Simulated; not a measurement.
The gradient vanishes at this geometry of Al2H4O2 (point group Cs).

```xyz
8

O      0.4649    -0.2265    -0.0846
Al    -1.2048    -0.3477    -0.2207
O     -2.1392     0.9517     0.3491
Al     2.1212     0.0227     0.1105
H     -1.8716    -1.6198    -0.8537
H     -3.0965     0.9704     0.3128
H      2.9255     0.6956    -1.0679
H      2.8005    -0.4463     1.4546
```
Charge 0, spin multiplicity 1.

Problem. Is this stationary point a minimum or a saddle point for B3LYP (VWN5)/def2-TZVP, restricted? Give the evidence from the Hessian.

Solution. Minimum. Vibrational wavenumbers (cm⁻¹): 65, 75, 98, 270, 351, 496, 516, 568, 589, 627, 703, 804, 866, 1105, 1941, 1944, 1971, 3902.
